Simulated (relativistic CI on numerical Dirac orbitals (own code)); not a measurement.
Level scheme of Pa25+

These numbers are calculated, not measured: Dirac-Coulomb-Breit CI, orbitals from a KLI potential per configuration, model QED, unscaled Slater integrals (own radial code, finite nucleus).

Configurations in the expansion (outside the closed core [Kr] 4d10): 4f14 5s2 5p4, 4f14 5s 5p5, 4f14 5s2 5p3 5d, 4f14 5p6, 4f14 5s 5p4 5d, 4f14 5s2 5p3 5f, 4f13 5s2 5p5, 4f14 5s 5p4 5f, 4f14 5s2 5p3 5g, 4f14 5p5 5d, 4f14 5s2 5p3 6s, 4f14 5s 5p3 5d2, 4f14 5s 5p4 5g, 4f14 5s2 5p2 5d 5f, 4f14 5s2 5p3 6p, 4f13 5s2 5p4 5d, 4f14 5p5 6s, 4f14 5s 5p4 6s, 4f14 5s2 5p3 6d, 4f14 5s 5p3 5d 6s, 4f14 5s2 5p2 5f 6s, 4f14 5s2 5p2 5d2, 4f14 5s2 5p 5d3, 4f14 5s 5p2 5d3, 4f14 5s2 5p 5d2 5f, 4f14 5s 5p2 5d2 5f, 4f14 5p4 5d2, 4f14 5p3 5d3, 4f14 5p3 5d2 5f, 4f13 5p5 5d2, 4f14 5s2 5p2 5d 6s, 4f14 5s2 5p 5d2 6s, 4f14 5s 5p2 5d2 6s, 4f14 5s2 5p 5d 5f 6s, 4f14 5s 5p2 5d 5f 6s, 4f14 5p5 5f, 4f13 5p6 5f, 4f14 5s2 5p2 6s2, 4f14 5s2 5p 5d 6s2, 4f14 5s 5p2 5d 6s2, 4f14 5s2 5p 5f 6s2, 4f14 5s 5p2 5f 6s2. Double excitations out of closed p, d and f shells are left out; levels of such configurations are missing from the list, as are those of other unlisted configurations, and high levels can miss mixing partners. These lack a partner that the ground configuration has and come out too high: 4f13 5s2 5p4 5d, 4f14 5s2 5p3 5g, 4f14 5s 5p4 5g, 4f14 5s2 5p3 6p, 4f14 5s2 5p3 6d.

The lowest level is 4f14 5s2 5p4 3P_2, with 69 % of that term; Hund's rules for 4f14 5s2 5p4 give 3P with J = 2, in agreement.

| No. | Configuration | Term | J | E (cm⁻¹) | % | Landé g |
| --- | --- | --- | --- | --- | --- | --- |
| 1 | 4f14 5s2 5p4 | 3P | 2 | 0 | 69 | 1.346 |
| 2 | 4f14 5s2 5p4 | 1S | 0 | 45170 | 62 |  |
| 3 | 4f14 5s2 5p4 | 3P | 1 | 486751 | 99 | 1.499 |
| 4 | 4f14 5s2 5p4 | 1D | 2 | 509064 | 69 | 1.150 |
| 5 | 5p3(2P°) 5d | 3D° | 2 | 791236 | 31 | 1.051 |
| 6 | 5p3(2P°) 5d | 3P° | 0 | 804744 | 59 |  |
| 7 | 5p3(2P°) 5d | 3D° | 1 | 804937 | 29 | 1.148 |
| 8 | 5p3(2P°) 5d | 3F° | 3 | 809282 | 28 | 1.126 |
| 9 | 5p3(2P°) 5d | 3F° | 4 | 886762 | 48 | 1.267 |
| 10 | 5p3(2P°) 5d | 3P° | 2 | 891104 | 29 | 1.291 |
| 11 | 5p3(2P°) 5d | 3D° | 3 | 957636 | 36 | 1.181 |
| 12 | 5p3(4S°) 5d | 3D° | 1 | 970434 | 34 | 1.072 |
| 13 | 4f14 5s2 5p4 | 3P | 0 | 1014349 | 62 |  |
| 14 | 4f14 5s 5p5 | 3P° | 2 | 1033872 | 79 | 1.453 |
| 15 | 4f14 5s 5p5 | 1P° | 1 | 1090321 | 44 | 1.150 |
| 16 | 5p3(2D°) 5d | 3D° | 1 | 1256260 | 47 | 0.980 |
| 17 | 5p3(2D°) 5d | 3F° | 2 | 1256976 | 44 | 1.039 |
| 18 | 5p3(4S°) 5d | 5D° | 0 | 1257244 | 50 |  |
| 19 | 5p3(2D°) 5d | 3F° | 3 | 1274707 | 34 | 1.099 |
| 20 | 5p3(2D°) 5d | 3G° | 4 | 1296544 | 51 | 1.063 |
| 21 | 5p3(2P°) 5d | 3F° | 2 | 1323585 | 62 | 0.838 |
| 22 | 5p3(2D°) 5d | 3D° | 3 | 1343114 | 59 | 1.356 |
| 23 | 5p3(4S°) 5d | 5D° | 4 | 1346864 | 51 | 1.298 |
| 24 | 5p3(2D°) 5d | 3D° | 1 | 1365273 | 34 | 1.079 |
| 25 | 5p3(2D°) 5d | 3P° | 2 | 1367038 | 39 | 1.280 |
| 26 | 5p3(4S°) 5d | 3D° | 3 | 1367162 | 45 | 1.156 |
| 27 | 5p3(2D°) 5d | 1S° | 0 | 1372061 | 43 |  |
| 28 | 5p3(2D°) 5d | 3F° | 4 | 1374902 | 69 | 1.179 |
| 29 | 5p3(2D°) 5d | 3P° | 1 | 1376417 | 53 | 1.446 |
| 30 | 5p3(2D°) 5d | 3G° | 5 | 1382443 | 99 | 1.198 |
| 31 | 5p3(2P°) 5d | 3D° | 1 | 1410179 | 39 | 0.946 |
| 32 | 5p3(2P°) 5d | 3D° | 2 | 1422457 | 46 | 1.275 |
| 33 | 5p3(2P°) 5d | 1F° | 3 | 1438086 | 36 | 1.126 |
| 34 | 5p3(4S°) 5d | 3D° | 2 | 1459181 | 42 | 1.076 |
| 35 | 5p3(2D°) 5d | 1P° | 1 | 1468654 | 30 | 1.199 |
| 36 | 5p3(2D°) 5d | 1F° | 3 | 1483827 | 47 | 1.070 |
| 37 | 5p3(2D°) 5d | 1D° | 2 | 1498791 | 37 | 1.231 |
| 38 | 4f14 5s 5p5 | 3P° | 0 | 1539216 | 74 |  |
| 39 | 4f14 5s 5p5 | 3P° | 1 | 1595028 | 42 | 1.307 |
| 40 | 5p2(1S) 5d2(3F) | 3F | 2 | 1604964 | 38 | 0.759 |
| 41 | 5p2(1S) 5d2(3P) | 3P | 0 | 1647577 | 54 |  |
| 42 | 5p2(1S) 5d2(3F) | 3F | 3 | 1707225 | 25 | 1.132 |
| 43 | 5p2(1S) 5d2(3P) | 3P | 2 | 1721397 | 16 | 1.286 |
| 44 | 5p2(1S) 5d2(3P) | 3P | 1 | 1724851 | 24 | 1.662 |
| 45 | 5p2(3P) 5d2(1G) | 3F | 4 | 1726304 | 20 | 1.111 |

Energies count from the lowest computed level; ° marks odd parity. Percentages are summed over parent terms; the parents shown are those of the largest component, closed shells are left out there.

The mean weight of the leading LS term, summed over parents, in these 45 levels is 47 %, and that of the leading jj configuration (from the same eigenvectors) 88 %, so jj coupling describes them better and the LS labels are nominal.

At this charge energies of transitions that change n are usually good to better than 1 %, and those within a shell (Δn = 0) to a few per cent.

LS names give the leading component of a level, which can be under half, so a name can repeat, a term be missing and a line seem to break the LS rules.

The run behind this took 11 s of wall time on one thread of Intel Xeon 6975P-C (Granite Rapids). The host was shared with other jobs, which can slow a run.
